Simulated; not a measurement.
Molecule: C4H5, charge -1, multiplicity 1. It need not be the lowest isomer of its formula. Whether it binds its extra electron was not tested at this geometry. SMILES: [CH2-]C1=CC1
Structure (B3LYP-D3(BJ)/def2-TZVP minimum search):
```xyz
9

C      1.5674     0.1923    -0.2424
C      0.2554     0.0805     0.0900
C     -0.9120     0.4379     0.7225
C     -0.9717    -0.6559    -0.3329
H      2.0462    -0.5330    -0.8922
H      2.1970     0.9755     0.1731
H     -1.4221     1.3961     0.6929
H     -1.1654    -1.6904    -0.0245
H     -1.2909    -0.4766    -1.3724
```
Charge -1, spin multiplicity 1.

Parts of the frozen-core correlation energy in 6-31G (hartree). Frozen orbitals: 4; correlated occupied orbitals by spin: 11 and 11; virtual: 31 and 31. Spin-orbit coupling is left out. No relativistic terms.

| term | value |
|---|---|
| reference (HF) | -154.14529 |
| MP2 opposite-spin | ? |
| MP2 same-spin | ? |
| CCSD correlation | ? |
| (T) | -0.01378 |
| T1 diagnostic | 0.015 |
| largest doubles amplitude | 0.087 |

Problem. Fill in the missing entries.

Solution. 
- MP2 opposite-spin, value: -0.27542
- MP2 same-spin, value: -0.08497
- CCSD correlation, value: -0.39478
